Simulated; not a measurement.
CHBBrNO, SMILES `N=C1OB1Br`. Charge 0, multiplicity 1. All single points use the PBE0-D4/def2-TZVP geometry. It is one conformer, not always the lowest.

```xyz
6

N    -1.294    1.092    0.061
C    -0.358    0.288    0.078
O     0.160   -0.426    1.241
B     0.772   -0.675    0.067
Br    2.176   -1.727   -0.569
H    -1.456    1.448   -0.878
```

(1) What is the dipole moment at ωB97M-V/def2-TZVPP? (An estimate is asked.)

(2) And with PBE, r2SCAN, B3LYP? (Estimate.)

(3) Give the Mulliken charges with ωB97M-V, B3LYP, r2SCAN in def2-TZVPP. (Best estimate.)

## Answers

(1) The program gave: 2.63 D, with components (1.16, -0.46, -2.31) D in this frame, pointing from negative to positive charge.

(2) The calculation gave: PBE 2.40 D, r2SCAN 2.47 D, B3LYP 2.61 D.

(3) The program gave:
```csv
atom,ωB97M-V,B3LYP,r2SCAN
N1,-0.16,-0.16,-0.24
C2,0.24,0.22,0.27
O3,-0.20,-0.19,-0.20
B4,-0.04,-0.05,-0.04
Br5,0.02,0.00,0.02
H6,0.15,0.17,0.19
```

B3LYP here is the variant with VWN-RPA as its local correlation; programs differ in this.

Wall-clock times of runs on this molecule (6 atoms): PBE0-D4/def2-TZVPP single point, 3.9 s; B97M-V/def2-TZVPP single point, 10 s; PBE0-D4/def2-TZVP relaxation, 50 s; PBE0-D4/def2-TZVP vibrational analysis, 2.1 min. They ran on 2 threads of Arm Neoverse V1. The hosts were shared, and the program was a development build.
